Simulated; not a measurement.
Results of a calculation; reference values are marked as such.
N3+, configuration [He] 2s2.

Code: a radial shooting solver on a logarithmic mesh with Libxc functionals. Model: non-relativistic Kohn-Sham, PBE, spin-polarised, spherical densities, point nucleus.

Energy parts (eV):
total: -1391.331
kinetic: 1388.914
electron-nucleus: -3032.419
Hartree: 393.032
exchange-correlation: -140.858

Orbitals (lengths in bohr, moments of r in powers of bohr):
| orbital | occ. | eigenvalue (eV) | <r^4> |
|---|---|---|---|
| 1s | 2 | -450.5834 | 0.01315 |
| 2s | 2 | -68.0814 | 3.560 |

The highest occupied level is 2s at -68.081 eV. Virial ratio -V/T = 2.00174. The electron density at the nucleus is 212.4 e/bohr^3.

Cost: the calculation behind this took 0.08 s (wall time) on one thread (processor not recorded).
